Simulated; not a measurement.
Consider the ligand exchange at the Sn–O bond: `[CH3][SnH]([OH])[F]` + NH₃ → `[CH3][SnH]([NH2])[F]` + H₂O.

Computed with an electronic-structure code on PBE0-D4/def2-TZVP structures; ΔE is electronic, products minus reactants. CCSD(T)/CBS adds triple-zeta CCSD(T) − MP2 to the extrapolated MP2 energy (def2 sets, frozen cores). This one scheme is used for every species. Functionals use def2-TZVPP. def2 core potentials past Kr. For Sn outer-core shells are correlated without core-valence functions, which leaves a few kJ/mol of doubt a bond. One conformer a species, not always the lowest.

| level | ΔE (kJ/mol) |
| --- | --- |
| B97M-V | 37.1 |
| revPBE | 33.9 |
| BLYP | 37.5 |
| r2SCANh | 31.9 |
| HF/def2-TZVPP | 31.7 |
| MP2/def2-TZVPP | 25.9 |
| MP2/def2-QZVPP | 25.8 |
| CCSD/CBS(def2) | 26.3 |

(1) What does CCSD(T)/CBS give? (Best estimate.)

Largest T1 diagnostic among the species: 0.013.

Answers

(1) Computed: +26.5 kJ/mol. The listed levels differ from it by 10.6, 7.4, 11.0, 5.4, 5.2, -0.6, -0.7, -0.2 kJ/mol.

From PBE to PBE0 (25 % exact exchange), in def2-TZVPP and without D4, ΔE moves by −3.6 kJ/mol. In def2-TZVPP, CCSD(T) changes the Hartree–Fock value by −4.8 kJ/mol (the triples alone add +0.2 kJ/mol) and MP2 changes it by −5.8 kJ/mol. Leaving LDA and LC-ωPBE aside and taking each functional with its dispersion term where it has one, the values, not all of them listed here, spread over 10.7 kJ/mol, from PBE-QIDH to B97M-V. LDA lies −6.1 kJ/mol from PBE without D4.

CCSD(T)/CBS has its own doubt, a few kJ/mol and more with outer-core shells, so smaller differences from it don't rank the levels.

Wall times of runs on species here (3 to 10 atoms): PBE0-D4/def2-TZVPP single point (4 runs), 0.2 to 2.2 s each; B97M-V/def2-TZVPP single point (4 runs), 0.55 to 7.5 s each; PBE0-D4/def2-TZVP relaxation (4 runs), 0.8 to 39 s each; PBE0-D4/def2-TZVP vibrational analysis (4 runs), 0.8 s to 1.8 min each. They ran on 2 to 4 threads of AMD EPYC 7R13 or Arm Neoverse V1 (where recorded). Some hosts were shared, and the program was a development build.
